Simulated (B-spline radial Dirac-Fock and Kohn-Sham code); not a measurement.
Run log: Pu

ΔSCF core binding energies without Breit or QED terms, calculated with a radial B-spline solver. Keys: rel is the Hamiltonian (dirac, or spin-free x2c and nr, where L3 and M5 stand for the whole 2p and 3d shells), method is hf or an exchange,correlation pair (spin-unpolarised, also for the hole states), nuc the nuclear model, radius_factor scales its radius, rmax is the box in bohr, h the logarithmic mesh step, order the B-spline order, points the quadrature points per cell, c_factor scales the speed of light, and damp, ndamp, maxit and tol steer the iteration. The run stops when the commutator error falls below 10·tol·max(1, Z/10), or the numerical noise floor, and the energy has settled to about 1e-8 Ha; the virial ratio is −V/T.

Input (task.json):

```json
{"items": [{"Z": 94, "q": 0, "cfg": [[1, 0, 2], [2, 0, 2], [2, 1, 6], [3, 0, 2], [3, 1, 6], [3, 2, 10], [4, 0, 2], [4, 1, 6], [4, 2, 10], [4, 3, 14], [5, 0, 2], [5, 1, 6], [5, 2, 10], [5, 3, 6], [6, 0, 2], [6, 1, 6], [7, 0, 2]], "A": 244, "rrms": 5.8948, "do": "settings", "holes": ["K", "L3", "M5"],
  "settings": [{"rel": "dirac", "method": "hf", "nuc": "fermi", "radius_factor": 1.0, "rmax": 45.0, "h": 0.3, "order": 8, "points": 10, "c_factor": 1.0, "maxit": 99, "damp": 0.97, "ndamp": 100, "tol": 1e-08}]}]}
```

Command: `python xray2_run.py task.json out`

Ground-state iterations:

```
iter   energy (Ha)        error
   1   -29643.19048400  4.00e+00
   2   -29650.42219879  5.17e-01
   3   -29650.81852511  4.94e-01
   4   -29651.18709635  4.72e-01
   5   -29651.52976385  4.50e-01
   6   -29651.84826246  4.28e-01
   7   -29652.14421718  4.06e-01
   8   -29652.41914945  3.86e-01
   9   -29652.67448320  3.65e-01
  10   -29652.91155063  3.48e-01
  11   -29653.13159772  3.36e-01
  12   -29653.33578945  3.24e-01
  13   -29653.52521478  3.12e-01
  14   -29653.70089136  3.00e-01
  15   -29653.86376994  2.89e-01
  23   -29654.80121001  2.08e-01
  31   -29655.30250498  1.46e-01
  39   -29655.56559823  1.01e-01
  47   -29655.70179781  6.87e-02
  55   -29655.77210727  5.01e-02
  63   -29655.80887554  3.76e-02
  71   -29655.82868467  2.84e-02
  79   -29655.83981892  2.17e-02
  87   -29655.84637957  1.71e-02
  95   -29655.85042160  1.42e-02
  99   -29655.85185297  1.30e-02
```

The ground state had not converged after 99 iterations, with total energy -29655.85185 Ha, virial ratio 1.80884 and highest orbital energy -4.82 eV. ΔSCF binding energies: K (1s) 122578.0 eV, L3 (2p3/2) 18121.3 eV, M5 (3d5/2) 3787.8 eV (not all states converged, so these are not final).

Q: One setting is unsound. Which, and why?

A: damp is so close to 1 that the orbitals hardly move in each step. With the default settings (Dirac Hartree-Fock): The ground state converged in 12 iterations, with total energy -29655.85860 Ha, virial ratio 1.80880 and highest orbital energy -5.14 eV. ΔSCF binding energies: K (1s) 122578.1 eV, L3 (2p3/2) 18121.4 eV, M5 (3d5/2) 3787.9 eV.
